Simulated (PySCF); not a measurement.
## Unknown compound

An unknown has the formula C3H7F3O2Si2. Its calculated NMR data are:

$^{1}$H NMR (400 MHz, computed): δ 8.13 (s, 1H), 5.22 (m, 1H), 4.25 (m, 1H), 4.14 (m, 1H), 0.54 (m, 3H).

$^{13}$C{$^{1}$H} NMR (computed): δ 167.8 (CH), 139.2 (C), -10.3 (CH3).

PySCF 2.14.0 with density-fitted response routines calculation with shielding tensors at PBE0/pcSseg-1 (GIAO) and GFN2-xTB geometry; relativity neglected, in vacuum, averaged over atoms made equivalent by symmetry, fast rotation or ring inversion, single conformer.

Chemical shifts δ = σref − σ; $^{1}$H (σ = 31.72 ppm), $^{13}$C (σ = 186.93 ppm) vs TMS, all at this level.

Q: What is the structure?

A: 
- Rings plus π bonds: 1 (no ring in the answer).
- 3 carbon signals for 3 carbons: no two carbons are equivalent.
- Carbon types of the structure: 1 × C, 1 × CH, 1 × CH3, leaving 3 H on heteroatoms.
- δC 167.8: carbonyl carbon.
- δC 139.2: CF3 carbon; 3 electronegative neighbours deshield it.
- δC -10.3: methyl carbon bonded to Si; an electropositive neighbour leaves it electron-rich and shielded.
- δH 8.13: hydrogen on a carbonyl carbon.
- δH 5.22: hydrogen on a silicon bonded to C, O, Si.
- δH 4.25, 4.14: hydrogen on a silicon bonded to C, Si.
- δH 0.54: hydrogen on a methyl carbon bonded to Si; an electropositive neighbour shields it, as in TMS itself.

These data were computed for SMILES C[SiH2][Si@@H](OC=O)C(F)(F)F.

The shifts were computed for this structure.

Splittings by $^{19}$F in the carbon and heteronuclear signals aren't shown, as no couplings were computed. Shifts are as computed. Against solution values, carbons near 30 ppm lie about +3 ppm off and those near 130 ppm about +5 ppm. Of 1211 compounds with measured shifts, 218 miss one by over three times the rms of a fit or turn the order of signals round; such compounds aren't used in these exercises. Multiplicities follow the n + 1 count of equivalent neighbours, as no J values were calculated; m marks all less simple cases, F and P coupling included.

Timing: the PBE0/pcSseg-1 NMR shielding run behind this (17 atoms in its input) took 85 s on one thread of Intel Xeon at 2.7 GHz, with a peak memory of 0.95 GiB. The host was shared, so the time is rough.
